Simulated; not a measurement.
The numbers below are computed, except where a source is named.
Excited configurations of the radium ion Ra20+: one electron is placed in a higher orbital outside [Kr] 4d10 4f14 5s2 5p5. The ground configuration is [Xe] 4f14. Level of theory: scalar-relativistic Kohn-Sham, PBEsol, spin-polarised, spherical densities, point nucleus; open shells are filled with parallel spins first (spin-orbit coupling, left out, can overturn this in heavy ions) (a radial shooting solver on a logarithmic mesh with Libxc functionals). Excitation = E - E(ground); binding = E(ion) - E, where the ion is the core of charge +21; n* = 21/sqrt(2 binding) in atomic units. These energies are relativistic, and a one-electron ion of charge +21 with no core already has n* below n in this formula (scalar-relativistic equation, point nucleus: 5d 4.997, 5f 4.998, 6s 5.990, 6p 5.994, 6d 5.997, 6f 5.998, 7p 6.993, 7f 6.998). The quantum defect is therefore taken as that value minus n*, so that it holds no relativistic shift of the bare ion.

| outer orbital | excitation (eV) | binding (eV) | n* | quantum defect | eigenvalue (eV) | <r> (bohr) |
|---|---|---|---|---|---|---|
| 5d | 103.56 | 461.20 | 3.607 | 1.390 | -448.31 | 0.8391 |
| 5f | 212.53 | 352.23 | 4.127 | 0.871 | -340.77 | 0.9527 |
| 6s | 203.25 | 361.50 | 4.074 | 1.916 | -353.27 | 1.211 |
| 6p | 242.81 | 321.95 | 4.317 | 1.677 | -314.58 | 1.316 |
| 6d | 289.92 | 274.83 | 4.672 | 1.324 | -268.37 | 1.456 |
| 6f | 339.69 | 225.07 | 5.163 | 0.835 | -219.49 | 1.648 |
| 7p | 353.28 | 211.47 | 5.327 | 1.667 | -207.06 | 2.012 |
| 7f | 406.76 | 157.99 | 6.163 | 0.835 | -154.24 | 2.457 |

The Delta-SCF ionisation energy is 564.76 eV (NIST Atomic Spectra Database: 570 eV, theoretical). Self-interaction in the functional shifts the binding energies and quantum defects, so they are the method's values and not measured ones. Open shells are spherical and high-spin; term and fine-structure splittings are not resolved. Spin-orbit splitting is averaged out at the scalar-relativistic level.

Run times: 10 timed runs behind this took 0.27 to 0.3 s of wall time each (median 0.28 s), on one thread (processor not recorded).
